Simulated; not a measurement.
Species: Mc. Configuration: [Rn] 5f14 6d10 7s2 7p3 (a chosen configuration; the ground configuration is not known). Method: scalar-relativistic Kohn-Sham, BLYP, spin-unpolarised, spherical densities, point nucleus; computed with a radial shooting solver on a logarithmic mesh with Libxc functionals.

Normalised radial functions P(r) = r R(r), r in bohr:

r	5d	6d
0.002559	0.0011	0.0004
0.003552	0.0026	0.0010
0.004892	0.0057	0.0021
0.006736	0.0127	0.0048
0.009277	0.0277	0.0103
0.01288	0.0597	0.0223
0.01774	0.1207	0.0451
0.02442	0.2288	0.0854
0.03363	0.3936	0.1467
0.04669	0.5902	0.2192
0.0643	0.6884	0.2537
0.08855	0.4877	0.1746
0.1219	-0.1224	-0.0563
0.1693	-0.8232	-0.3085
0.2331	-0.7931	-0.2621
0.321	0.2565	0.1620
0.4421	1.3894	0.4940
0.6137	1.4694	0.1816
0.8452	0.7679	-0.5267
1.164	0.2111	-0.9438
1.603	0.0281	-0.8259
2.225	0.0014	-0.4558
3.064	0.0000	-0.1707
4.22	0.0000	-0.0410
5.811	0.0000	-0.0056
8.067	0.0000	-0.0003
11.11	0.0000	0.0000

5d: eigenvalue -329.05 eV, 2 radial nodes at r = 0.116, 0.302 bohr, <r> = 0.562 bohr, 90 % of the charge inside 0.808 bohr. 6d: eigenvalue -21.417 eV, 3 radial nodes at r = 0.114, 0.289, 0.669 bohr, <r> = 1.47 bohr, 90 % of the charge inside 2.18 bohr.

Timing: the calculation behind this took 0.26 s of wall time on one thread (processor not recorded).
